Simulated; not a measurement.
Polarisabilities and homonuclear dispersion coefficients (atomic units). Method: scalar-relativistic Kohn-Sham, LDA (Slater exchange, VWN5 correlation), spin-polarised, spherical densities, finite nucleus; open shells are filled with parallel spins first (spin-orbit coupling, left out, can overturn this in heavy ions); Fermi nuclear charge, rms radius of each element as measured or else 0.836 A^(1/3) + 0.57 fm; computed with a radial shooting solver on a logarithmic mesh with Libxc functionals. Response by self-consistent Sternheimer equations with the Hartree and adiabatic LDA kernel, the relativistic mass of each level held fixed and spin-orbit coupling left out. For heavy and open-shell atoms this level of theory can miss by tens of per cent. "Uncoupled" leaves out the induced potential. Quadrupole and octupole values are given only where no p, d or f shell is open.

species      configuration  alpha1 (bohr^3)  alpha1, uncoupled     C6  recommended alpha1
Sg       [Rn] 5f14 6d4 7s2            61.45              127.5  793.2            40 +/- 4
Hs+      [Rn] 5f14 6d5 7s2            27.97              55.09  300.6                   -
Se       [Ar] 3d10 4s2 4p4            27.58              40.90  229.9          28.9 +/- 1
Bh+      [Rn] 5f14 6d4 7s2            31.19              60.60  337.0                   -
At2+              [Hg] 6p3            15.85              25.61  131.2                   -
Db3+         [Rn] 5f14 6d2            10.30              16.27  66.35                   -
P2+           [Ne] 3s2 3p1            9.037              15.25  32.27                   -
Pu            [Rn] 5f6 7s2            142.2              302.4      -          132 +/- 20
Ho3+             [Xe] 4f10            5.212              10.23  27.43                   -

Recommended values: Schwerdtfeger and Nagle, table of static dipole polarisabilities (2023 update), measured or computed.

Timing: 9 timed runs behind this needed 0.37 to 2.2 s of wall time each (median 2 s), on one thread (processor not recorded).
